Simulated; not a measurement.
Results of a calculation; reference values are marked as such.
Cn, 112 electrons, occupied as [Rn] 5f14 6d10 7s2 (a chosen configuration; the ground configuration is not known).

Level of theory: Dirac Kohn-Sham, BLYP, spin-unpolarised, spherical densities, point nucleus (a radial shooting solver on a logarithmic mesh with Libxc functionals).

Energy parts (hartree):
total: -47526.3933
kinetic: 69643.5851
electron-nucleus: -133380.1490
Hartree: 16918.7183
exchange-correlation: -708.5478

Orbitals (lengths in bohr, moments of r in powers of bohr):
| orbital | occ. | eigenvalue (hartree) | <1/r> | <r^4> |
|---|---|---|---|---|
| 1s1/2 | 2 | -7091.771 | 192.6 | 6.071e-08 |
| 2s1/2 | 2 | -1441.197 | 51.47 | 7.291e-06 |
| 2p1/2 | 2 | -1395.172 | 51.00 | 3.860e-06 |
| 2p3/2 | 4 | -994.2179 | 28.75 | 0.00001173 |
| 3s1/2 | 2 | -385.4386 | 17.86 | 0.0002646 |
| 3p1/2 | 2 | -365.2194 | 17.65 | 0.0002161 |
| 3p3/2 | 4 | -268.2393 | 11.71 | 0.0004811 |
| 3d3/2 | 4 | -240.1706 | 11.61 | 0.0002893 |
| 3d5/2 | 6 | -223.7277 | 10.75 | 0.0003535 |
| 4s1/2 | 2 | -109.7862 | 7.542 | 0.004990 |
| 4p1/2 | 2 | -100.3308 | 7.386 | 0.004859 |
| 4p3/2 | 4 | -72.72096 | 5.374 | 0.009665 |
| 4d3/2 | 4 | -59.08399 | 5.206 | 0.009153 |
| 4d5/2 | 6 | -54.66111 | 4.898 | 0.01078 |
| 4f5/2 | 6 | -36.76225 | 4.685 | 0.008829 |
| 4f7/2 | 8 | -35.46208 | 4.571 | 0.009526 |
| 5s1/2 | 2 | -28.29245 | 3.465 | 0.07255 |
| 5p1/2 | 2 | -24.16382 | 3.334 | 0.08013 |
| 5p3/2 | 4 | -16.26769 | 2.556 | 0.1585 |
| 5d3/2 | 4 | -10.56279 | 2.353 | 0.2105 |
| 5d5/2 | 6 | -9.45487 | 2.225 | 0.2505 |
| 6s1/2 | 2 | -5.00097 | 1.530 | 1.280 |
| 6p1/2 | 2 | -3.54345 | 1.406 | 1.748 |
| 5f5/2 | 6 | -2.74373 | 1.850 | 0.5560 |
| 5f7/2 | 8 | -2.51191 | 1.801 | 0.6159 |
| 6p3/2 | 4 | -1.91902 | 1.068 | 4.272 |
| 6d3/2 | 4 | -0.36498 | 0.7837 | 19.33 |
| 7s1/2 | 2 | -0.34550 | 0.5253 | 76.08 |
| 6d5/2 | 6 | -0.24870 | 0.7133 | 30.71 |
| 7p1/2 | 0 | -0.09903 | 0.3814 | 346.5 |

The highest occupied level is 6d5/2 at -6.767 eV. Summed over all electrons, <r^2> = 78.92 bohr^2, which gives a Langevin (diamagnetic) susceptibility term of -62.5 x 10^-6 cm^3/mol. The density falls to 0.001 e/bohr^3 at r = 4.33 bohr.

The run behind this took 0.25 s of wall time on one thread of Arm Neoverse V2. The host was shared with other jobs, which can slow a run.
